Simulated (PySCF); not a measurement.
An unknown is described by computed data only.

Formula: C4H8O3Si.

- Dipole: 2.42 D [wB97X-D/def2-SVPD]
- UV, first state: lowest singlet excitation: 5.25 eV (236 nm, f = 0.000) [TDDFT wB97X-D/def2-SVPD]
- Triplet: lowest triplet excitation (Tamm–Dancoff): 3.58 eV [TDA wB97X-D/def2-SVPD]
- Polarisability: 85.1 au [wB97X-D/def2-SVPD]
- NMR, other nuclei: isotropic shieldings of nuclei other than C and H, by class: -87 (1 O), 160 (1 O), 219 (1 O), 389 (1 Si) ppm [GIAO PBE0/pcSseg-1]
- Rotational structure: rotational constants A, B, C: 3.520, 1.004, 0.792 GHz [GFN2-xTB]
- 13C NMR: chemical shifts (computed TMS as zero) by class: 169.4 (1 C), 161.1 (1 C), 99.6 (1 C), 56.6 (1 C) ppm [GIAO PBE0/pcSseg-1]

The electronic properties come from PySCF, for the isolated species, density fitting. Levels stand in brackets. The structure is a single GFN2-xTB conformer in the gas phase; no vibrational or solvent corrections. NMR values are class means; diastereotopic atoms form classes of their own.

Problem. Give a SMILES that accounts for the data.

Solution. Numbering: `[CH2:1]=[C:2]([O:3][CH3:4])[C:5](=[O:6])[O:7][SiH3:8]`. Its formula, C4H8O3Si, gives 2 degrees of unsaturation: 0 rings and 2 π bonds in the structure found. 4 carbons fall into 4 classes; from least to most shielded: carbonyl carbon [C5] (169.4 ppm), vinylic carbon bearing oxygen [C2] (161.1 ppm), terminal =CH2 carbon [C1] (99.6 ppm), methoxy carbon [C4] (56.6 ppm). The other shieldings belong to: -87 ppm, carbonyl oxygen [O6]; 160 ppm, oxygen singly bound to a carbonyl carbon [O7]; 219 ppm, ether oxygen [O3]; 389 ppm, oxygen-bound silicon [Si8]. The optimised geometry has point group Cs and is an asymmetric top. Structure: `C=C(OC)C(=O)O[SiH3]`. Computed isomers that give other values at the same levels: `C=CO[SiH2]CC(=O)O` (13C chemical shifts (computed TMS as zero) by class: 179.2 (1 C), 156.6 (1 C), 94.7 (1 C), 21.3 (1 C) ppm); `O=C1CO[C@H](CO)[SiH2]1` (13C chemical shifts (computed TMS as zero) by class: 254.2 (1 C), 84.7 (1 C), 81.7 (1 C), 69.7 (1 C) ppm); `CC[C@@H]1O[SiH2]OC1=O` (13C chemical shifts (computed TMS as zero) by class: 177.7 (1 C), 76.8 (1 C), 31.0 (1 C), 9.1 (1 C) ppm). The assignments are read from this structure; whether some other isomer fits the data as well wasn't checked.

Conformer computed: `[CH2:1]=[C:2]([O:3][CH3:4])[C:5](=[O:6])[O:7][SiH3:8]`: C1–C2–O3–C4 0°, C1–C2–C5–O6 0°, C2–C5–O7–Si8 180°.

Wall time of the runs with 16 atoms in the input: PBE0/pcSseg-1 NMR shielding (4 runs), 29 to 58 s each; TDDFT wB97X-D/def2-SVPD, 99 s. They ran on one thread of Arm Neoverse N1 or Arm Neoverse V2. The times give a sense of scale, and aren't a controlled comparison. The hosts were shared with other jobs.
